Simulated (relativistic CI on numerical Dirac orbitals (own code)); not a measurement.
Calculated at this level of theory: Dirac-Coulomb-Breit CI, separate exchange-only KLI orbitals for each configuration, a model potential for QED, unscaled Slater integrals (own radial code, finite nucleus).

Configuration list (outside the closed core [Ar]): 3d¹⁰4s, 3d¹⁰4p, 3d¹⁰4d, 3d¹⁰4f, 3d¹⁰5s, 3d¹⁰5p, 3d¹⁰5d, 3d¹⁰5f, 3d¹⁰5g, 3d⁹4s², 3d¹⁰6s, 3d¹⁰6p, 3d⁹4s4p, 3d¹⁰6d, 3d¹⁰6f, 3d¹⁰7s, 3d⁹4s4d, 3d⁹4s4f, 3d¹⁰8s, 3d⁹4s5s, 3d⁹4s5p, 3d⁹4s5d, 3d⁹4s5f. Double excitations out of closed p, d and f shells are left out; levels of such configurations are missing from the list, as are those of other unlisted configurations, and high levels can miss mixing partners.

At this charge energies of transitions that change n are usually good to better than 1 %, and those within a shell (Δn = 0) to a few per cent.

Outline of the computed level scheme of Md LXXIII. Lowest level of each configuration: 3d¹⁰4s ²S1/2 at 0.00 eV; 3d¹⁰4p ²P°1/2 at 174.40 eV; 3d¹⁰4d ²D3/2 at 958.75 eV; 3d¹⁰4f ²F°5/2 at 1316.69 eV; 3d¹⁰5s ²S1/2 at 2399.14 eV; 3d¹⁰5p ²P°1/2 at 2484.80 eV; 3d¹⁰5d ²D3/2 at 2860.95 eV; 3d¹⁰5f ²F°5/2 at 3026.49 eV; 3d¹⁰5g ²G7/2 at 3107.50 eV.

Some strong electric-dipole decays among the lowest 16 levels: 3d¹⁰5g ²G9/2 → 3d¹⁰4f ²F°7/2 (1.3e+14 s⁻¹); 3d¹⁰5g ²G7/2 → 3d¹⁰4f ²F°5/2 (1.3e+14 s⁻¹); 3d¹⁰5f ²F°7/2 → 3d¹⁰4d ²D5/2 (7.5e+13 s⁻¹); 3d¹⁰5f ²F°5/2 → 3d¹⁰4d ²D3/2 (6.9e+13 s⁻¹); 3d¹⁰5s ²S1/2 → 3d¹⁰4p ²P°3/2 (4.9e+13 s⁻¹); 3d¹⁰5d ²D5/2 → 3d¹⁰4p ²P°3/2 (3.7e+13 s⁻¹); 3d¹⁰5p ²P°1/2 → 3d¹⁰4s ²S1/2 (3.3e+13 s⁻¹); 3d¹⁰5p ²P°1/2 → 3d¹⁰4d ²D3/2 (2.6e+13 s⁻¹).

LS names give the leading component of a level, which can be under half, so a name can repeat, a term be missing and a line seem to break the LS rules.

Cost: the calculation behind this took 1 s (wall time) on one thread of Intel Xeon 6975P-C (Granite Rapids). The host was shared with other jobs.
